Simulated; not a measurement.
Reactions of C5H12, SMILES `CCCCC`.

Program: an electronic-structure code. Geometries: PBE0-D4/def2-TZVP. ΔE: electronic, gas phase. CCSD(T)/CBS is the MP2 limit (def2-TZVPP, def2-QZVPP) plus CCSD(T) − MP2 in def2-TZVPP, frozen cores. This one scheme is used for every species. DFT in def2-TZVPP. For Se outer-core shells are correlated without core-valence functions, which leaves a few kJ/mol of doubt a bond. Scalar relativity is left out up to krypton. Each species was taken in one conformer, which may not be the lowest.

```json
{"reaction": "`CCCCC` + `CNBCl` → `CCN(C)BCl` + propane", "PBE0-D4 (kJ/mol)": "14", "ωB97M-V (kJ/mol)": "15", "B2PLYP (kJ/mol)": "15", "CCSD(T)/CBS(def2) (kJ/mol)": "14"}
{"reaction": "`CCCCC` + `CCCO` → `CCCOCC` + propane", "PBE0-D4 (kJ/mol)": "27", "ωB97M-V (kJ/mol)": "26", "B2PLYP (kJ/mol)": "23", "CCSD(T)/CBS(def2) (kJ/mol)": "30"}
{"reaction": "`CCCCC` + `CC(C)N` → `CCCCNC(C)C` + CH₄", "PBE0-D4 (kJ/mol)": "19", "ωB97M-V (kJ/mol)": "19", "B2PLYP (kJ/mol)": "23", "CCSD(T)/CBS(def2) (kJ/mol)": "22"}
{"reaction": "`CCCCC` + `[SH][Zn][Cl]` → `C[S][Zn][Cl]` + `CCCC`", "PBE0-D4 (kJ/mol)": "20", "ωB97M-V (kJ/mol)": "23", "B2PLYP (kJ/mol)": "19", "CCSD(T)/CBS(def2) (kJ/mol)": "23"}
{"reaction": "`CCCCC` + `N[SiH2][AlH2]` → `CN[SiH2][AlH2]` + `CCCC`", "PBE0-D4 (kJ/mol)": "40", "ωB97M-V (kJ/mol)": "42", "B2PLYP (kJ/mol)": "40", "CCSD(T)/CBS(def2) (kJ/mol)": "44"}
{"reaction": "`CCCCC` + `[F][Al]([F])[SeH]` → `C[Se][Al]([F])[F]` + `CCCC`", "PBE0-D4 (kJ/mol)": "8", "ωB97M-V (kJ/mol)": "9", "B2PLYP (kJ/mol)": "5", "CCSD(T)/CBS(def2) (kJ/mol)": "9"}
{"reaction": "`CCCCC` + `CCCCO` → `CCCCCCCCO` + CH₄", "PBE0-D4 (kJ/mol)": "-6", "ωB97M-V (kJ/mol)": "-8", "B2PLYP (kJ/mol)": "-3", "CCSD(T)/CBS(def2) (kJ/mol)": "-8"}
{"reaction": "`CCCCC` + `BO` → `BOCCC` + ethane", "PBE0-D4 (kJ/mol)": "32", "ωB97M-V (kJ/mol)": "32", "B2PLYP (kJ/mol)": "27", "CCSD(T)/CBS(def2) (kJ/mol)": "35"}
{"reaction": "`CCCCC` + `CCCC(C)(C)C` → `CCCCCC(C)(C)C` + propane", "PBE0-D4 (kJ/mol)": "1", "ωB97M-V (kJ/mol)": "0", "B2PLYP (kJ/mol)": "3", "CCSD(T)/CBS(def2) (kJ/mol)": "1"}
{"reaction": "`CCCCC` + H₂Se → `CC[SeH]` + propane", "PBE0-D4 (kJ/mol)": "1", "ωB97M-V (kJ/mol)": "3", "B2PLYP (kJ/mol)": "-3", "CCSD(T)/CBS(def2) (kJ/mol)": "1"}
```

Largest T1 diagnostic: 0.014, for `BO`.

Wall times of runs on species here (3 to 29 atoms): PBE0-D4/def2-TZVPP single point (25 runs), 0.25 to 20 s each on 2 to 5 threads, plus one NVIDIA H100 GPU for 7 of the runs; wB97M-V/def2-TZVPP single point (25 runs), 0.9 to 24 s each on 2 to 5 threads, plus one NVIDIA H100 GPU for 7 of the runs; CCSD(T)/def2-QZVPP single point (4 runs), 4.8 s to 4.8 min each on 2 threads; PBE0-D4/def2-TZVP vibrational analysis (16 runs), 1.7 s to 3.7 min each on 2 to 4 threads. They ran on various AMD EPYC, Arm Neoverse and Intel Xeon processors (where recorded). Some hosts and some GPUs were shared, and the program was a development build.
